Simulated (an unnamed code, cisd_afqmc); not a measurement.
System: BAsH6, charge 0, singlet. BAsH6 (SMILES B.[AsH3]).
B3LYP-D3(BJ)/def2-TZVP minimum from the unnamed code:
```
As
H 1 1.5097
H 1 1.5097 2 98.47
H 1 1.5097 2 98.47 3 99.94
B 1 2.0909 2 119.01 3 -130.03
H 5 1.2021 1 102.07 2 -60.00
H 5 1.2021 6 115.75 1 109.90
H 5 1.2021 6 115.75 7 140.19
```
Charge 0, spin multiplicity 1.

Total energies in cc-pVDZ, 14 correlated electrons, 15 frozen orbitals. Open shells are spin-unrestricted; no spin-orbit coupling. Correlated methods leave the cores frozen (noble-gas shells, and filled d and f shells in the p block). No relativity. AFQMC/CISD: phaseless, guided by CISD from CCSD amplitudes; bars are statistical, one sigma. Outlying blocks are dropped, and bars are widened where a walk drifts. Over all cases where full CI ran beside it in this data, AFQMC minus full CI had a median of +0.1 mEh and passed +0.4 mEh in a tenth of the cases.

```csv
method,program,energy (Eh),minus CCSDT(Q) (mEh)
HF,unnamed code,-2262.29770,290.93
MP2,unnamed code,-2262.53397,54.66
CCSD,unnamed code,-2262.58034,8.29
CCSD(T),unnamed code,-2262.58732,1.31
CCSDT(Q),unnamed code,-2262.58863,0.00
AFQMC/CISD,cisd_afqmc,-2262.5888 ± 0.0004,-0.2 ± 0.4
```

Rough core times of the unnamed code's runs on a shared machine: CCSD(T) under 20 s, CCSDT(Q) 80 s.
